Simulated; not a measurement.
Ni III, configuration [Ar] 3d8.

All-electron calculation, scalar-relativistic Kohn-Sham, HCTH/407, spin-unpolarised, spherical densities, finite nucleus; Fermi nuclear charge, rms radius 3.7757 fm. Program: a radial shooting solver on a logarithmic mesh with Libxc functionals.

Energy parts (Ry):
part                       energy
total                 -3040.99809
kinetic                3082.69312
electron-nucleus      -7262.14121
Hartree                1266.22642
exchange-correlation   -127.77641

Orbitals (lengths in bohr, moments of r in powers of bohr; r(90%) holds 90 % of the orbital's charge):
orbital,occ.,eigenvalue (Ry),r(90%)
1s,2,-604.7255,0.0967
2s,2,-73.70585,0.379
2p,6,-63.69772,0.352
3s,2,-9.65929,1.11
3p,6,-6.74885,1.20
3d,8,-2.12084,1.66
4s,0,-1.58985,3.48
4p,0,-1.11037,4.15

The highest occupied level is 3d at -28.855 eV. The density falls to 0.001 e/bohr^3 at r = 2.96 bohr. The electron density at the nucleus is 1.971e+04 e/bohr^3 (large components only).

Time and hardware: the run behind this took 0.12 s on one thread (processor not recorded).
